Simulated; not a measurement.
Reactions of C$_{2}$H$_{8}$BNSi, SMILES `B[SiH](C)N=C`.

Calculated with an electronic-structure code (gas phase, PBE0-D4/def2-TZVP geometries, no zero-point term in ΔE). CCSD(T)/CBS is the MP2 limit (def2-TZVPP, def2-QZVPP) plus CCSD(T) − MP2 in def2-TZVPP, frozen cores. This one scheme is used for every species. DFT in def2-TZVPP. For Se outer-core shells are correlated without core-valence functions, which leaves a few kJ/mol of doubt a bond. Scalar relativity is left out up to krypton. Each species was taken in one conformer, which may not be the lowest.

| reaction | CCSD(T)/CBS(def2) (kJ/mol) |
| --- | --- |
| `B[SiH](C)N=C` → `CN1B[SiH]1C` | ? |
| `B[SiH](C)N=C` → `CN1CB[SiH2]1` | 33 |
| `B[SiH](C)N=C` + `N[SiH]([SiH3])S` → `B[SiH](C)S` + `C=N[SiH](N)[SiH3]` | -4 |
| `B[SiH](C)N=C` + `CC(C)=CF` → `BC/C(C)=C\F` + `C=N[SiH2]C` | -30 |
| `B[SiH](C)N=C` + SiH₄ → `C=N[SiH](C)[SiH3]` + BH₃ | -15 |
| `B[SiH](C)N=C` + `FC1N[SiH2]1` → `BN1[SiH2]C1F` + `C=N[SiH2]C` | -160 |
| `B[SiH](C)N=C` + `FB(Cl)[SeH]` → `C[Se]B(F)Cl` + `B[SiH2]N=C` | 42 |
| `B[SiH](C)N=C` → `C=NB(C)[SiH3]` | -98 |
| `B[SiH](C)N=C` + `CCCO` → `BOCCC` + `C=N[SiH2]C` | ? |
| `B[SiH](C)N=C` → `C=C([SiH3])BN` | ? |

(1) Fill in the missing values. (Estimate.)

Largest T1 diagnostic: 0.015, for `C=NB(C)[SiH3]`.

Answers

(1) Computed: `B[SiH](C)N=C` → `CN1B[SiH]1C`: -123.1 kJ/mol; `B[SiH](C)N=C` + `CCCO` → `BOCCC` + `C=N[SiH2]C`: -179.0 kJ/mol; `B[SiH](C)N=C` → `C=C([SiH3])BN`: -167.8 kJ/mol.

Wall-clock times of runs on species here (4 to 14 atoms): PBE0-D4/def2-TZVPP single point (21 runs), 0.45 to 8.5 s each; PBE0-D4/def2-TZVP vibrational analysis (11 runs), 3.5 s to 5.8 min each. They ran on 2 to 4 threads of various AMD EPYC, Arm Neoverse and Intel Xeon processors (where recorded). Some hosts were shared, so the times are rough. The program was a development build.
